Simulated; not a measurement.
All-electron atom: Th30+ in [Kr] 4d10 4f14 (the NIST ground configuration).

Calculated with a radial shooting solver on a logarithmic mesh with Libxc functionals: non-relativistic Kohn-Sham, PBE, spin-polarised, spherical densities, point nucleus; relativity is left out, which matters for an element this heavy.

Energy parts (eV):
part                       energy
total                  -652216.67
kinetic                 652114.17
electron-nucleus      -1495569.91
Hartree                 201809.60
exchange-correlation    -10570.54

Orbitals (lengths in bohr, moments of r in powers of bohr; <r^-3> diverges for s and p1/2; r(max) is where P^2 peaks):
| orbital | occ. | eigenvalue (eV) | <r^-3> | <r^4> | <r> | r(max) |
|---|---|---|---|---|---|---|
| 1s | 2 | -96813.40 | - | 3.582e-07 | 0.01680 | 0.01116 |
| 2s | 2 | -17394.85 | - | 0.00005618 | 0.07037 | 0.06039 |
| 2p | 6 | -16846.14 | 26290 | 0.00003486 | 0.05935 | 0.04675 |
| 3s | 2 | -4949.042 | - | 0.001811 | 0.1753 | 0.1633 |
| 3p | 6 | -4682.182 | 5937 | 0.001574 | 0.1663 | 0.1531 |
| 3d | 10 | -4184.727 | 1079 | 0.001007 | 0.1442 | 0.1194 |
| 4s | 2 | -1810.028 | - | 0.03386 | 0.3717 | 0.3557 |
| 4p | 6 | -1687.295 | 1556 | 0.03462 | 0.3708 | 0.3522 |
| 4d | 10 | -1459.227 | 260.4 | 0.03531 | 0.3658 | 0.3393 |
| 4f | 14 | -1144.989 | 67.28 | 0.03353 | 0.3492 | 0.2876 |

The highest occupied level is 4f at -1145.0 eV. The density falls to 0.001 e/bohr^3 at r = 1.15 bohr.

Time and hardware: the run behind this took 0.15 s of wall time on one thread (processor not recorded).
